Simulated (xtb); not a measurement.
xtb input:

```bash
xtb mol.xyz --gfn 1 --sp --chrg 0 --uhf 1
```
mol.xyz:
```
10

F      1.99408813     0.85124050    -1.16007611
C      1.11058969     0.57522743    -0.20001864
F      1.75114245     0.27635627     0.93809073
C      0.03531028    -0.38333829    -0.58917104
C     -1.07511910    -0.45847321     0.43852553
F     -1.76084594     0.72068161     0.47915778
F     -1.95827112    -1.43237000     0.06593084
H      0.46293218    -1.38704139    -0.71052836
H     -0.39179036    -0.07406391    -1.54299181
H     -0.73084883    -0.68256577     1.44957600
```

Problem. Which total energy does the run end on?

Solution. -28.46301 Eh (GFN1-xTB).
